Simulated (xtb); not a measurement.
Intended: BaF, charge +1, singlet, geometry from GFN2-xTB (such geometries of metal compounds can be far from the true shape), GFN2-xTB in xtb.

Here is a job for xtb.
```
$ xtb mol.xyz --gfn 2 --chrg 1 --uhf 0 --json

# file mol.xyz
3

Ba   -0.00000000   -0.00000000   -0.32543584
Ba   -0.00000000   -0.00000000   -0.32543584
F     0.00000000    0.00000000    2.02493413
```

Output, abridged:

```
   ID    Z sym.   atoms
    1   56 Ba     1, 2
    2    9 F      3

           -------------------------------------------------
          |                Calculation Setup                |
           -------------------------------------------------

########################################################################
[ERROR] Program stopped due to fatal error
-3- Some atoms in the start geometry are *very* close
-2- XTB REFUSES TO CONTINUE WITH THIS CALCULATION!
-1- Found *very* short distance of  0.000E+00 for Ba1-Ba2
########################################################################
```

### Question
Why isn't this the intended calculation, and what should change?

### Answer
The line of atom 1 was pasted twice. The program stops before any SCF cycle: `-1- Found *very* short distance of  0.000E+00 for Ba1-Ba2`. Mend: delete the second copy.
```diff
 # file mol.xyz
-3
+2
-Ba   -0.00000000   -0.00000000   -0.32543584
```
The mended run converges to -4.74391 Eh.
